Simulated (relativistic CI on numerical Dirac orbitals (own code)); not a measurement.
# Line list: Forbidden lines, Ac LXIX

Method of calculation: Dirac-Coulomb-Breit CI, KLI orbitals optimised for each configuration, model QED, unscaled Slater integrals (own radial code, finite nucleus).

Configurations in the expansion (outside the closed core [Ne]): 3s2 3p6 3d3, 3s2 3p5 3d4, 3s 3p6 3d4, 3s2 3p6 3d2 4s, 3s2 3p6 3d2 4p, 3s2 3p6 3d2 4d, 3s2 3p5 3d3 4s, 3s2 3p6 3d2 4f, 3s2 3p5 3d3 4p, 3s 3p6 3d3 4s, 3s2 3p6 3d 4s 4p, 3p6 3d5, 3p5 3d6, 3p5 3d5 4s, 3s2 3p6 3d 4s2, 3s2 3p6 4s2 4p, 3s2 3p6 4s2 4d, 3p6 3d4 4s, 3p5 3d4 4s2. Double excitations out of closed p, d and f shells are left out; levels of such configurations are missing from the list, as are those of other unlisted configurations, and high levels can miss mixing partners. These lack a partner that the ground configuration has and come out too high: 3s2 3p5 3d3 4p.

```
λ vac (nm)                       Lower                       Upper  Type   A (s⁻¹)        gf  Branching (%)
    1.4823   3s2 3p5 3d4 4I°_15/2 [88]  3s2 3p5 3d4 2I°_13/2 [186]    M1  2.90e+09  1.34e-03           31.6
    1.5117   3s2 3p5 3d4 2I°_13/2 [95]  3s2 3p5 3d4 2I°_13/2 [186]    M1  1.54e+09  7.38e-04           16.8
    1.5979  3s2 3p5 3d4 2H°_11/2 [113]  3s2 3p5 3d4 2I°_13/2 [186]    M1  4.96e+08  2.66e-04            5.4
    5.2729      3s2 3p6 3d3 4F_5/2 [2]     3s2 3p6 3d3 2D_3/2 [17]    M1  6.46e+06  1.08e-05           16.1
    5.4548      3s2 3p6 3d3 4P_3/2 [3]     3s2 3p6 3d3 2D_3/2 [17]    M1  3.28e+06  5.84e-06            8.2
    5.7850      3s2 3p6 3d3 4F_7/2 [8]     3s2 3p6 3d3 2D_5/2 [28]    M1  1.56e+07  4.71e-05           14.5
    5.8441      3s2 3p6 3d3 2D_3/2 [1]      3s2 3p6 3d3 2D_5/2 [7]    M1  3.09e+06  9.51e-06           95.9
    6.0230      3s2 3p6 3d3 4F_5/2 [2]     3s2 3p6 3d3 2F_7/2 [15]    M1  1.76e+06  7.68e-06            7.4
    6.1846     3s2 3p6 3d3 4P_3/2 [10]     3s2 3p6 3d3 2D_5/2 [28]    M1  3.14e+07  1.08e-04           29.0
    6.3254     3s2 3p6 3d3 4P_5/2 [13]     3s2 3p6 3d3 2D_5/2 [28]    M1  2.40e+07  8.63e-05           22.2
    6.3762      3s2 3p6 3d3 2H_9/2 [4]     3s2 3p6 3d3 2F_7/2 [15]    M1  8.08e+06  3.94e-05           33.7
    6.3804      3s2 3p6 3d3 2G_7/2 [5]     3s2 3p6 3d3 2F_5/2 [16]    M1  1.34e+07  4.89e-05           41.4
    6.3951      3s2 3p6 3d3 4F_5/2 [2]     3s2 3p6 3d3 4P_5/2 [13]    M1  6.00e+06  2.21e-05           11.4
    6.4253      3s2 3p6 3d3 2G_7/2 [5]     3s2 3p6 3d3 2F_7/2 [15]    M1  9.87e+06  4.89e-05           41.2
    6.5457      3s2 3p6 3d3 4F_5/2 [2]     3s2 3p6 3d3 4P_3/2 [10]    M1  2.41e+07  6.19e-05           26.1
    6.6011      3s2 3p6 3d3 2D_5/2 [7]     3s2 3p6 3d3 2D_3/2 [17]    M1  2.96e+07  7.73e-05           73.8
    6.6190     3s2 3p6 3d3 4P_3/2 [10]     3s2 3p6 3d3 2P_3/2 [24]    M1  3.52e+07  9.25e-05           36.1
    6.6646      3s2 3p6 3d3 4P_3/2 [3]     3s2 3p6 3d3 4P_5/2 [13]    M1  3.25e+07  1.30e-04           62.0
    6.6874      3s2 3p6 3d3 4P_3/2 [3]     3s2 3p6 3d3 2P_1/2 [12]    M1  3.87e+06  5.19e-06            6.2
    6.7370     3s2 3p6 3d3 2F_7/2 [15]     3s2 3p6 3d3 2D_5/2 [28]    M1  1.07e+07  4.39e-05            9.9
    6.7571     3s2 3p6 3d3 2P_1/2 [12]     3s2 3p6 3d3 2P_3/2 [24]    M1  2.40e+07  6.58e-05           24.7
    6.7805     3s2 3p6 3d3 4P_5/2 [13]     3s2 3p6 3d3 2P_3/2 [24]    M1  3.25e+07  8.97e-05           33.3
    6.7872     3s2 3p6 3d3 2F_5/2 [16]     3s2 3p6 3d3 2D_5/2 [28]    M1  1.93e+07  8.02e-05           17.9
    6.7969      3s2 3p6 3d3 4F_7/2 [8]     3s2 3p6 3d3 2G_9/2 [18]    M1  5.19e+07  3.60e-04           55.1
    6.8284      3s2 3p6 3d3 4P_3/2 [3]     3s2 3p6 3d3 4P_3/2 [10]    M1  5.59e+07  1.56e-04           60.5
    6.8332      3s2 3p6 3d3 2H_9/2 [4]    3s2 3p6 3d3 2H_11/2 [11]    M1  1.86e+07  1.56e-04           99.9
    6.8505      3s2 3p6 3d3 2G_7/2 [5]     3s2 3p6 3d3 4P_5/2 [13]    M1  2.76e+06  1.16e-05            5.3
    6.8964      3s2 3p6 3d3 2D_3/2 [1]      3s2 3p6 3d3 4P_1/2 [6]    M1  1.44e+07  2.06e-05           99.7
    6.9537      3s2 3p6 3d3 4P_1/2 [6]     3s2 3p6 3d3 2P_1/2 [12]    M1  5.82e+07  8.44e-05           93.6
    6.9667   3s2 3p5 3d4 4I°_13/2 [42]   3s2 3p5 3d4 4I°_15/2 [88]    M1  1.97e+07  2.30e-04           44.5
    7.0261      3s2 3p6 3d3 4F_9/2 [9]     3s2 3p6 3d3 2G_9/2 [18]    M1  3.79e+07  2.80e-04           40.2
    7.0620      3s2 3p6 3d3 4F_5/2 [2]      3s2 3p6 3d3 4F_7/2 [8]    M1  6.70e+07  4.01e-04           79.7
    7.0841   3s2 3p5 3d4 2K°_15/2 [43]   3s2 3p5 3d4 4I°_15/2 [88]    M1  2.08e+07  2.51e-04           47.0
    7.1063      3s2 3p6 3d3 4P_1/2 [6]     3s2 3p6 3d3 4P_3/2 [10]    M1  9.85e+06  2.98e-05           10.7
    7.1800      3s2 3p6 3d3 2D_3/2 [1]      3s2 3p6 3d3 4P_3/2 [3]    M1  3.93e+07  1.22e-04          100.0
    7.2884      3s2 3p6 3d3 2H_9/2 [4]      3s2 3p6 3d3 4F_9/2 [9]    M1  3.21e+07  2.56e-04           64.2
    7.3526      3s2 3p6 3d3 2G_7/2 [5]      3s2 3p6 3d3 4F_9/2 [9]    M1  1.79e+07  1.45e-04           35.8
    7.5082    3s2 3p6 3d3 2H_11/2 [11]     3s2 3p6 3d3 2G_9/2 [18]    M1  3.67e+06  3.10e-05            3.9
    7.5215      3s2 3p6 3d3 2D_3/2 [1]      3s2 3p6 3d3 4F_5/2 [2]    M1  5.01e+07  2.55e-04          100.0
    7.6215      3s2 3p6 3d3 2G_7/2 [5]      3s2 3p6 3d3 4F_7/2 [8]    M1  1.68e+07  1.17e-04           20.0
    7.6518   3s2 3p5 3d4 2I°_13/2 [52]   3s2 3p5 3d4 4I°_15/2 [88]    M1  3.69e+06  5.18e-05            8.3
    7.7539      3s2 3p6 3d3 2D_5/2 [7]     3s2 3p6 3d3 2F_5/2 [16]    M1  1.79e+07  9.66e-05           55.4
    7.8204      3s2 3p6 3d3 2D_5/2 [7]     3s2 3p6 3d3 2F_7/2 [15]    M1  4.15e+06  3.05e-05           17.3
    8.0119     3s2 3p6 3d3 2D_3/2 [17]     3s2 3p6 3d3 2D_5/2 [28]    M1  6.75e+06  3.90e-05            6.2
    8.4594      3s2 3p6 3d3 2D_5/2 [7]     3s2 3p6 3d3 4P_5/2 [13]    M1  1.11e+07  7.17e-05           21.2
```

Terms are leading LS components. Brackets give the number of a level in order of energy, since labels repeat. The list gives strong lines, with weight on those to low levels, among the lowest 200 of 2277 levels, so that lines to higher ones, which can be the strongest, are missing. Levels whose partners in the same complex of configurations lie outside the list can be far off, and so can their lines. Rates are taken at the computed energies, electric ones in the length gauge.

At this charge energies of transitions that change n are usually good to better than 1 %, and those within a shell (Δn = 0) to a few per cent.

LS names give the leading component of a level, which can be under half, so a name can repeat, a term be missing and a line seem to break the LS rules.

The calculation behind this took 2.1 s of wall time on one thread of Arm Neoverse N1. The host was shared with other jobs, which can slow a run.
